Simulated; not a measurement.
The same ligand exchange along the group B, Ga, In.

Computed with an electronic-structure code on PBE0-D4/def2-TZVP structures; ΔE is electronic, products minus reactants. CBS: MP2 limit from def2 TZ/QZ plus the TZ coupled-cluster correction, frozen cores. This one scheme is used for every species. DFT in def2-TZVPP. Elements past krypton have def2 core potentials. For Ga, In outer-core shells are correlated without core-valence functions, which leaves a few kJ/mol of doubt a bond. Scalar relativity is left out up to krypton. One conformer a species, not always the lowest.

| reaction | PBE-D4 (kcal/mol) | ωB97X-V (kcal/mol) | HF/CBS(def2) (kcal/mol) | CCSD/CBS(def2) (kcal/mol) |
| --- | --- | --- | --- | --- |
| `COB(S)Cl` + H₂S → `COB(S)S` + HCl | 4.7 | 5.7 | 7.7 | 5.5 |
| `C[O][Ga]([SH])[Cl]` + H₂S → `C[O][Ga]([SH])[SH]` + HCl | 5.7 | 7.5 | 10.4 | 6.9 |
| `C[O][In]([SH])[Cl]` + H₂S → `C[O][In]([SH])[SH]` + HCl | 5.2 | 7.1 | 10.1 | 6.5 |

**Question.** Give the CCSD(T)/CBS values in the same order. (An estimate is asked.)

**Answer.** The program gave: 5.2, 6.4, 6.0 kcal/mol.

Largest T1 diagnostic: 0.015, for `C[O][In]([SH])[SH]`.

Wall-clock times of runs on species here (2 to 10 atoms): PBE-D4/def2-TZVPP single point (8 runs), 0.2 to 5.5 s each; PBE0-D4/def2-TZVP vibrational analysis (6 runs), 1.5 s to 3.9 min each. They ran on 2 to 4 threads of various AMD EPYC, Arm Neoverse and Intel Xeon processors (where recorded). Some hosts were shared, so the times are rough. The program was a development build.
